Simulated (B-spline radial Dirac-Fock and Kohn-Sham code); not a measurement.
# X-ray form factors of curium in several charge states

Calculated with a radial B-spline solver, using relativistic Hartree-Fock (Dirac-Fock) wave functions, averaged over the configuration.

Configurations: Cm⁵²⁺ [Kr] 4d8; Cm⁵³⁺ [Kr] 4d7; Cm⁵⁷⁺ [Kr] 4d3; Cm⁵⁸⁺ [Kr] 4d2; Cm⁵⁹⁺ [Kr] 4d1; Cm⁶⁰⁺ [Ar] 3d10 4s2 4p6. The first column is f₀ of Cm⁵²⁺, the others are differences from it.

```csv
s (Å⁻¹),Cm⁵²⁺,Δ Cm⁵³⁺,Δ Cm⁵⁷⁺,Δ Cm⁵⁸⁺,Δ Cm⁵⁹⁺,Δ Cm⁶⁰⁺
0,44.000,-1.000,-5.000,-6.000,-7.000,-8.000
0.1,43.855,-0.992,-4.960,-5.952,-6.944,-7.937
0.2,43.425,-0.967,-4.840,-5.810,-6.780,-7.751
0.3,42.722,-0.926,-4.646,-5.579,-6.514,-7.449
0.4,41.769,-0.872,-4.386,-5.270,-6.156,-7.044
0.5,40.594,-0.807,-4.069,-4.893,-5.720,-6.550
0.7,37.719,-0.652,-3.318,-3.998,-4.683,-5.373
0.9,34.403,-0.484,-2.497,-3.018,-3.546,-4.082
1.1,30.954,-0.325,-1.708,-2.074,-2.448,-2.830
1.4,26.088,-0.134,-0.747,-0.918,-1.098,-1.285
```
